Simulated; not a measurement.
trans-[CrF2(en)2]+ (C₄H₁₆CrF₂N₄⁺), relaxed as a quartet with UKS PBE-D4/def2-SVP, starting from the GFN2-xTB geometry. Force threshold 0.03 eV/Å.

Start:

```xyz
27

C     2.250    1.147   -1.548
C     2.210    1.957   -0.257
C    -2.632   -0.911    1.008
C    -1.830   -2.190    0.796
Cr    0.001   -0.002    0.000
F     1.000   -0.619    1.413
F    -0.998    0.614   -1.413
N     1.759   -0.204   -1.249
N     0.818    1.993    0.210
N    -1.688    0.163    1.345
N    -0.887   -1.955   -0.304
H     2.460   -0.695   -0.689
H     1.647   -0.718   -2.123
H     3.266    1.132   -1.959
H     1.573    1.594   -2.282
H     2.807    1.453    0.510
H     2.613    2.962   -0.423
H     0.276    2.597   -0.412
H     0.790    2.406    1.142
H    -1.329    0.003    2.289
H    -2.186    1.053    1.350
H    -3.385   -1.056    1.791
H    -3.132   -0.634    0.075
H    -1.247   -2.411    1.695
H    -2.501   -3.031    0.587
H    -1.408   -1.905   -1.182
H    -0.247   -2.746   -0.368
```

Task: Estimate the energy that the relaxation releases and the steps that it takes.

Result: 0.19 eV, in 4 steps; 18 s on 2 threads of AMD EPYC 7R13 on a shared host and a share (18 GiB) of an NVIDIA H100 80GB HBM3. No frequencies were taken in this run, so the end may be a saddle point.

Task: Does the start keep its bonding and symmetry?

Result: By distances, no bond broke or formed. The bond that changes most is Cr5–N11, from 2.17 to 2.10 Å (atoms count from 1). Point group D2 at the start, D2 at the end, both within 0.05 Å.

Task: Predict the relaxed structure.

Result: 
Cartesian coordinates in Å:
```
C 2.2300 1.1044 -1.5213
C 2.1574 1.9470 -0.2541
C -2.5863 -0.8853 1.0172
C -1.8024 -2.1653 0.7562
Cr 0.0005 -0.0004 0.0006
F 1.0002 -0.6165 1.4155
F -0.9995 0.6157 -1.4144
N 1.6974 -0.2457 -1.2131
N 0.7529 1.9481 0.2241
N -1.6196 0.1980 1.3230
N -0.8296 -1.9012 -0.3325
H 2.3539 -0.7756 -0.6170
H 1.5455 -0.7815 -2.0788
H 3.2682 1.0707 -1.9135
H 1.5813 1.5404 -2.3088
H 2.7756 1.4897 0.5459
H 2.5423 2.9720 -0.4395
H 0.1521 2.5179 -0.3934
H 0.6946 2.3355 1.1761
H -1.1966 0.0643 2.2558
H -2.0873 1.1149 1.3105
H -3.3261 -1.0350 1.8317
H -3.1398 -0.5823 0.1045
H -1.2180 -2.4468 1.6565
H -2.4877 -3.0056 0.5170
H -1.3090 -1.8067 -1.2425
H -0.1499 -2.6709 -0.4056
```
Bond lengths: 4 × Cr–N 2.10 Å; 4 × C–N 1.48 Å; 2 × Cr–F 1.84 Å; 2 × C–C 1.52 Å; 8 × H–N 1.03 Å; 8 × C–H 1.11 Å.
